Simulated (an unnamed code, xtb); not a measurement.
One start relaxed at several levels (xtb for GFN2-xTB, else the unnamed code in def2-TZVP; the unnamed code runs unrestricted): Al(Me)(OSiH3), ligands placed rigidly round Al1: bent 150, second arrangement.

```xyz
10

Al    -0.1784    -0.9383    -0.0201
C      0.0884    -2.0407     1.6724
H      1.1080    -1.8746     2.0326
H     -0.0496    -3.1179     1.5553
H     -0.5898    -1.7068     2.4643
O     -0.1294     0.5494    -0.8209
Si    -0.0737     2.0020    -1.5767
H      0.4613     1.7662    -2.9172
H      0.8079     2.8507    -0.7753
H     -1.4448     2.5101    -1.6143
```
Charge 0, spin multiplicity 2.

Bonds are judged by distance (1.2 times the sum of covalent radii, 1.32 for bridging hydrogen, 1.5 where pieces are held stiffly; atoms across a flat four-ring of two O, N, S or halogen bridges, and doubly bridged s-block atoms, are not joined).

The multiplicity alone is fixed; the levels may sit in different spatial states.

```csv
level,first stationary point,lowering from it (kcal/mol),final structure,point group,Al–C bonds (Å),Al–O bonds (Å),O–Si bonds (Å),lowest mode (cm⁻¹),"rough cost (core-s, shared machine)"
GFN2-xTB,very flat minimum (lowest mode 8i cm⁻¹; its symmetry is not resolved),0.0,"same bonds, bent, 130°",C1,2.033,1.688,1.638,8i,-
PBE,minimum,0.0,"same bonds, bent, 116°",Cs,1.983,1.716,1.644,31,400
PBE0,minimum,0.0,"same bonds, bent, 117°",Cs,1.968,1.697,1.625,23,700
```

GFN2-xTB: This xTB method has no spin polarisation; the multiplicity only sets the occupations.
PBE, PBE0: At the end point <S²> = 0.75.
